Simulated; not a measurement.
All-electron atom: the iridium ion Ir3+ in [Kr] 4d10 4f14 5s1 5p6 5d6 6s1 (not the ground configuration). Calculated with a radial shooting solver on a logarithmic mesh with Libxc functionals: Dirac Kohn-Sham, BP86, spin-unpolarised, spherical densities, finite nucleus; open shells fill j = l - 1/2 first; Fermi nuclear charge, rms radius 5.4032 fm.

Spin-orbit splittings of the eigenvalues, e(l+1/2) - e(l-1/2), with zeta = 2 splitting/(2l+1) and mean radii in bohr:

[
 {"shell": "2p", "occ.": "6", "splitting (eV)": "1628", "zeta (eV)": "1085", "<r> j=l-1/2": "0.06016", "<r> j=l+1/2": "0.06847"},
 {"shell": "3p", "occ.": "6", "splitting (eV)": "356.5", "zeta (eV)": "237.6", "<r> j=l-1/2": "0.1801", "<r> j=l+1/2": "0.1954"},
 {"shell": "3d", "occ.": "10", "splitting (eV)": "77.03", "zeta (eV)": "30.81", "<r> j=l-1/2": "0.1705", "<r> j=l+1/2": "0.1751"},
 {"shell": "4p", "occ.": "6", "splitting (eV)": "84.32", "zeta (eV)": "56.21", "<r> j=l-1/2": "0.4266", "<r> j=l+1/2": "0.4603"},
 {"shell": "4d", "occ.": "10", "splitting (eV)": "15.66", "zeta (eV)": "6.264", "<r> j=l-1/2": "0.4716", "<r> j=l+1/2": "0.4829"},
 {"shell": "4f", "occ.": "14", "splitting (eV)": "3.138", "zeta (eV)": "0.8967", "<r> j=l-1/2": "0.5285", "<r> j=l+1/2": "0.5359"},
 {"shell": "5p", "occ.": "6", "splitting (eV)": "14.23", "zeta (eV)": "9.490", "<r> j=l-1/2": "1.047", "<r> j=l+1/2": "1.138"},
 {"shell": "5d", "occ.": "6", "splitting (eV)": "1.604", "zeta (eV)": "0.6418", "<r> j=l-1/2": "1.464", "<r> j=l+1/2": "1.505"}
]

The calculation behind this needed 0.3 s of wall time on one thread (processor not recorded).
